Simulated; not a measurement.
The numbers below are computed, except where a source is named.
Q: Ac24+, configuration [Kr] 4d10 4f14 5s2 5p3 (the NIST ground configuration). Code: a radial shooting solver on a logarithmic mesh with Libxc functionals. Model: Dirac Kohn-Sham, PBE, spin-unpolarised, spherical densities, finite nucleus; open shells fill j = l - 1/2 first; Fermi nuclear charge, rms radius 5.6697 fm. Some entries of the table are withheld. Estimate them.

orbital,occ.,eigenvalue (hartree),<r> (bohr)
1s1/2,2,-3945.464,0.01434
2s1/2,2,-745.5444,0.05945
2p1/2,2,(1),(2)
2p3/2,4,(3),(4)
3s1/2,2,-201.8348,0.1545
3p1/2,2,-189.9199,0.1453
3p3/2,4,-162.5812,0.1630
3d3/2,4,-143.3014,(5)
3d5/2,6,-137.6494,(6)
4s1/2,2,-65.66807,(7)
4p1/2,2,-60.31752,0.3345
4p3/2,4,-53.22189,0.3692
4d3/2,4,-44.57077,0.3662
4d5/2,6,-43.23892,0.3766
4f5/2,6,(8),0.3651
4f7/2,8,(9),0.3700
5s1/2,2,-28.74989,0.6672
5p1/2,2,-26.56127,0.6853
5p3/2,1,-24.53459,0.7397

A: 
(1) 2p1/2 eigenvalue (hartree): -719.5675
(2) 2p1/2 <r> (bohr): 0.04831
(3) 2p3/2 eigenvalue (hartree): -600.0912
(4) 2p3/2 <r> (bohr): 0.05813
(5) 3d3/2 <r> (bohr): 0.1408
(6) 3d5/2 <r> (bohr): 0.1461
(7) 4s1/2 <r> (bohr): 0.3359
(8) 4f5/2 eigenvalue (hartree): -31.89197
(9) 4f7/2 eigenvalue (hartree): -31.54714

Timing: the calculation behind this took 0.14 s of wall time on one thread (processor not recorded).
